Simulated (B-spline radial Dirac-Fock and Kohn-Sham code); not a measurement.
## Cm²⁶⁺: scattering cross sections and density moments

System: Cm²⁶⁺, configuration [Xe] 4f14 5d2.

Input file task.json (cfg lists n, l and occupation; rrms is the nuclear radius in fm):

```json
{"items": [{
  "Z": 96,
  "q": 26,
  "cfg": [[1, 0, 2], [2, 0, 2], [2, 1, 6], [3, 0, 2], [3, 1, 6], [3, 2, 10], [4, 0, 2], [4, 1, 6], [4, 2, 10], [4, 3, 14], [5, 0, 2], [5, 1, 6], [5, 2, 2]],
  "A": 247,
  "rrms": 5.8153,
  "do": ["scatter"],
  "s": [0.0, 0.05, 0.1, 0.15, 0.2, 0.25, 0.3, 0.35, 0.4, 0.45, 0.5, 0.6, 0.7, 0.8, 0.9, 1.0, 1.1, 1.2, 1.4, 1.6, 1.8, 2.0, 2.5, 3.0, 3.5, 4.0, 5.0, 6.0],
  "pz": [0, 0.1, 0.14, 0.21, 0.3, 0.44, 0.63, 0.92, 1.3, 1.9, 2.8, 4.0, 5.8, 8.4, 12.0, 18.0, 25.0, 37.0, 53.0, 77.0, 110.0],
  "hv_scatter": [1000, 2000, 10000, 30000, 50000, 100000, 500000, 1000000]
}]}
```

Command: `python xray_run.py task.json out`

Level of theory: Dirac-Fock orbitals of the configuration average with a finite nucleus; a radial finite-basis atomic code.

```
Sum of ⟨r⟩                          : 19.60 bohr
Sum of ⟨r²⟩                         : 8.862 bohr²
Sum of ⟨1/r⟩                        : 825.64 per bohr
Langevin diamagnetic susceptibility : -7.02 × 10⁻⁶ cm³/mol
Lamb shielding (α²/3)Σ⟨1/r⟩         : 14660 ppm
```

Coherent scattering is the Thomson cross section weighted by f₀², without anomalous dispersion; incoherent scattering is Klein-Nishina weighted by S. The Lamb formula is the non-relativistic shielding expression. Electron correlation is left out. A dash stands where the photon energy is too low for the impulse approximation behind that column.

```
hν (keV)  coherent (b)  incoherent (b)  incoherent per electron (b)
       1          3240               –                            –
       2          3183               –                            –
      10          2067           6.601                       0.0943
      30         655.3           17.76                        0.254
      50         323.3           22.98                        0.328
     100         107.7           26.42                        0.377
     500         6.143           19.41                        0.277
    1000         1.635           14.53                        0.208
```

Incoherent scattering overtakes coherent scattering between 100 and 500 keV.

Values without a named source are computed, but for edge energies of neutral atoms, which are taken from tables.
